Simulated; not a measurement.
In(Cl)(OH)2(OH2) (ClH4InO3), SMILES O.[OH][In]([OH])[Cl] (of its parts, which are bonded in the computed structure), neutral, multiplicity 1.

Coordinates come from a PBE0-D3(BJ)/def2-SVP optimisation. The geometry has at least one imaginary mode, so it is a saddle point at that level. The structure was generated by enumeration; whether it is a known compound was not checked. The def2 effective core potentials stand for the cores of In; spin–orbit coupling is left out. One conformer was computed; it need not be the lowest.

Two levels are set side by side: PBE/def2-SVPD and CAM-B3LYP/def2-SVPD. Energy differences of separate SCF runs at the same geometry; the states with an electron removed or added have multiplicity 2 and 2. Differences are taken from unrounded values.

```tsv
quantity	PBE
vertical ionisation energy (eV)	10.04
vertical electron affinity (eV)	0.63
vertical singlet–triplet gap (eV)	4.32
```

Problem. These are the PBE values. What does CAM-B3LYP give? (Estimate from the structure and the level; the computed values follow.)

Solution. 
```json
[
 {"quantity": "vertical ionisation energy (eV)", "CAM-B3LYP": "11.11", "PBE minus CAM-B3LYP": "-1.07"},
 {"quantity": "vertical electron affinity (eV)", "CAM-B3LYP": "0.46", "PBE minus CAM-B3LYP": "0.17"},
 {"quantity": "vertical singlet–triplet gap (eV)", "CAM-B3LYP": "5.39", "PBE minus CAM-B3LYP": "-1.07"}
]
```
